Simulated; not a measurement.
Reactions of C₄H₈Ge (`C=C=C[CH2][GeH3]`).

Program: an electronic-structure code. Geometries: PBE0-D4/def2-TZVP. ΔE: electronic, gas phase. CBS: MP2 limit from def2 TZ/QZ plus the TZ coupled-cluster correction, frozen cores. This one scheme is used for every species. Functionals use def2-TZVPP. B3LYP here is the variant with VWN-RPA as its local correlation; programs differ in this. def2 core potentials past Kr. For Ge, Te outer-core shells are correlated without core-valence functions, which leaves a few kJ/mol of doubt a bond. Scalar relativity is left out up to krypton. Each species was taken in one conformer, which may not be the lowest.

| reaction | CCSD(T)/CBS(def2) (kJ/mol) |
| --- | --- |
| `C=C=C[CH2][GeH3]` + `N[SiH](F)Cl` → `F[SiH](Cl)[NH][GeH3]` + `C=C=CC` | -25 |
| `C=C=C[CH2][GeH3]` + `F[SiH2]F` → `F[SiH](F)[CH2][GeH3]` + `C=C=C` | -55 |
| `C=C=C[CH2][GeH3]` + `O[SiH](O)F` → `O[SiH](F)[O][GeH3]` + `C=C=CC` | ? |
| `C=C=C[CH2][GeH3]` + H₂Te → `[GeH3][CH2][TeH]` + `C=C=C` | -3 |
| `C=C=C[CH2][GeH3]` + H–F → `C=C=CCF` + GeH₄ | 76 |
| `C=C=C[CH2][GeH3]` + acetaldehyde → `O=C[CH2][GeH3]` + `C=C=CC` | -5 |
| `C=C=C[CH2][GeH3]` + H–F → `C=C=CF` + `[CH3][GeH3]` | ? |
| `C=C=C[CH2][GeH3]` + `CCC#N` → `C[CH]([GeH3])C#N` + `C=C=CC` | 1 |
| `C=C=C[CH2][GeH3]` + `[CH3][Al]([OH])[F]` → `[CH3][Al]([F])[O][GeH3]` + `C=C=CC` | ? |
| `C=C=C[CH2][GeH3]` + `C=N` → `C=C=CN=C` + `[CH3][GeH3]` | 6 |

Fill in the missing values. (Best estimate.)

The calculation gave: `C=C=C[CH2][GeH3]` + `O[SiH](O)F` → `O[SiH](F)[O][GeH3]` + `C=C=CC`: -51.9 kJ/mol; `C=C=C[CH2][GeH3]` + H–F → `C=C=CF` + `[CH3][GeH3]`: +67.4 kJ/mol; `C=C=C[CH2][GeH3]` + `[CH3][Al]([OH])[F]` → `[CH3][Al]([F])[O][GeH3]` + `C=C=CC`: -46.9 kJ/mol.

Largest T1 diagnostic: 0.014, for `CC=O`.

Wall-clock times of runs on species here (2 to 13 atoms): PBE0-D4/def2-TZVPP single point (24 runs), 0.15 to 13 s each on 2 to 4 threads, plus one NVIDIA H100 GPU for one of the runs; PBE0-D4/def2-TZVP vibrational analysis (17 runs), 1.2 s to 2.7 min each on 2 to 4 threads. They ran on various AMD EPYC, Arm Neoverse and Intel Xeon processors (where recorded). Some hosts and some GPUs were shared with other jobs. The program was a development build.
